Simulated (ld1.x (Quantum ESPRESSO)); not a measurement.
## Pseudopotential generation for beryllium: ultrasoft, LDA (PZ), non-relativistic.

ld1.x (Quantum ESPRESSO) 7.5 input, shortened:

```
&input
   title='Be', zed=4., rel=0, dft='PZ', iswitch=3,
   config='[He] 2s0 2p0 3d-2'
 /
 &inputp
   pseudotype=3, tm=.true., lloc=-1, rcloc=2.50,
   nlcc=.false.,
   which_augfun='PSQ', rmatch_augfun=0.85
 /
6
1S  1  0   2.00   0.00  0.75  0.90  0.0
2S  2  0   0.00   0.00  0.75  0.90  0.0
2P  2  1   0.00   0.00  3.20  4.10  0.0
2P  2  1   0.00  -0.55  3.20  4.10  0.0
3D  3  2  -2.00   0.10  3.05  3.65  0.0
3D  3  2  -2.00   1.15  3.05  3.65  0.0
 &test
   configts(1)='1s2 2s0 2p0'
 /
```

All-electron outer shells of the reference configuration (LDA (PZ), non-relativistic, ld1.x):

| shell | level (eV) | outermost node (bohr) | outermost maximum (bohr) |
| --- | --- | --- | --- |
| 1s | -130.77 | – | 0.27 |
| 2s | -20.34 | 0.58 | 1.71 |
| 2p | -16.90 | – | 1.53 |

**Question.** Does the generator finish with these settings?

**Answer.** Yes, a potential is produced and its reference levels are reproduced.

**Question.** Is the overlap operator S = 1 + Σ q|β⟩⟨β| positive definite (Bessel basis up to 400 Ry)?

**Answer.** No: its lowest eigenvalue is -0.306, in the p channel, so the generalised eigenproblem breaks down once the basis is large enough.

Test run stopped at test 1 of 9 (negative rho).

The ghost test of this file was not conclusive. Its overlap operator is not positive definite in a basis up to 400 Ry (lowest eigenvalue p -0.31), so the file is unfit for use: the generalised eigenproblem breaks down once the basis is large enough, and its test numbers describe a broken file.

Run time: the calculation behind this took 0.73 s on one thread (processor not recorded).
